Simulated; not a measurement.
The gradient vanishes at this geometry of Se2Br2 (point group C2h).

```xyz
4

Se     0.4747     0.0000    -1.0119
Se    -0.4747     0.0000     1.0119
Br    -0.1837     0.0000    -3.4190
Br     0.1837     0.0000     3.4190
```
Charge 0, spin multiplicity 1.

Q: Is this stationary point a minimum or a saddle point for PBE-D3(BJ)/def2-TZVP, restricted? Give the evidence from the Hessian.

A: First-order saddle, 75i cm⁻¹. Modes (cm⁻¹): 75i, 27, 110, 187, 209, 317. The lowest imaginary mode moves mainly Se1, Se2, Br3, Br4. Stepping along it and relaxing lowers the energy by 25.0 kcal/mol: the network is kept, and the end is a twisted (dihedral 88°) chain Br–Se–Se–Br, SMILES Br[Se][Se]Br (that point against this one: Br–Se 2.39 against 2.50 Å; sorted bond angles differing by up to 31°; Br–Se–Se–Br torsions 88° against 180°), and the point group is then C2 (minimum). The finite-difference Hessian keeps the D3 coordination weights fixed.
